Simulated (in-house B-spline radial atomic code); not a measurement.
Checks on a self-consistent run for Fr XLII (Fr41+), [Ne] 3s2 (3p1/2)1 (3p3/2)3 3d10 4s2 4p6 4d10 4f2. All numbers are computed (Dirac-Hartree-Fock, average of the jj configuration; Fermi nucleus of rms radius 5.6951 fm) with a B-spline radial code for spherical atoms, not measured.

```tsv
orbital	q	ε (Eh)	<1/r>	<r²>	small-component weight
1s1/2	2	-3815.80561	111.279	0.000305511	0.11189
2s1/2	2	-761.58917	27.8582	0.00452963	0.026159
2p1/2	2	-734.72025	27.7427	0.00317091	0.026195
2p3/2	4	-627.54567	21.37	0.00433517	0.02265
3s1/2	2	-240.01912	10.3161	0.0286481	0.009106
3p1/2	1	-229.11398	10.2006	0.0260412	0.0090178
3p3/2	3	-203.58975	8.53338	0.0318683	0.008028
3d3/2	4	-184.61848	8.42889	0.0237413	0.007896
3d5/2	6	-179.58689	8.07377	0.0252552	0.0076378
4s1/2	2	-102.26754	4.71695	0.120385	0.0036844
4p1/2	2	-96.79725	4.65953	0.118615	0.0036526
4p3/2	4	-89.16349	4.10575	0.137805	0.0033423
4d3/2	4	-80.53731	3.94103	0.13124	0.0031199
4d5/2	6	-78.98237	3.81726	0.136947	0.003031
4f5/2	0.85714	-69.29866	3.65574	0.113411	0.0027986
4f7/2	1.1429	-68.86665	3.61271	0.115525	0.0027678
```

Electron-electron repulsion V_ee = 5044.8958 hartree.

Q: What total energy follows from the eigenvalues?

A: The eigenvalues count the repulsion twice, so E = Σqε - V_ee = -17959.260 - 5044.896 = -23004.156 hartree; the run printed -23004.156.

Q: Does the Dirac virial theorem hold?

A: For a point nucleus E = -2c²Σq·w, with w the small-component weight. Here Σq·w = 0.61208 and c = 137.0360, so the ratio E/(-2c²Σq·w) is 1.000683; the finite nucleus accounts for the departure from 1.

Q: What diamagnetic shielding (Lamb formula) and susceptibility (Langevin formula) do the radii give?

A: σ = (α²/3)Σq<1/r> = 638.936/(3·137.036²) = 11341 ppm, and χ = -0.79199×10⁻⁶·Σq<r²> = -2.427×10⁻⁶ cm³/mol with Σq<r²> = 3.0639 bohr². Both are non-relativistic formulas without the paramagnetism of open shells; for so heavy an element the full relativistic shielding is larger by tens of per cent and can be twice as large.

Run time: the run behind this took 0.81 s (wall time) on one thread (processor not recorded).
